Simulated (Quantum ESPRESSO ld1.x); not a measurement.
Results of a calculation; reference values are marked as such.
No2+, 100 electrons, occupied as [Rn] 5f14. Code: ld1.x of Quantum ESPRESSO 7.5. Model: Dirac Kohn-Sham, LDA (Slater exchange, Perdew-Zunger correlation), spin-unpolarised, spherical densities, point nucleus.

X-ray form factor f0, the Fourier transform of the density (f0(0) = 100):

sin(theta)/lambda (1/angstrom),f0 (electrons)
0.05,99.067
0.1,96.432
0.15,92.516
0.2,87.843
0.25,82.889
0.3,78.002
0.4,69.152
0.5,61.831
0.6,55.851
0.8,46.751
1,40.135
1.25,33.885
1.5,28.869
2,21.150

Timing: the calculation behind this needed 1.5 s of wall time on one thread (processor not recorded).
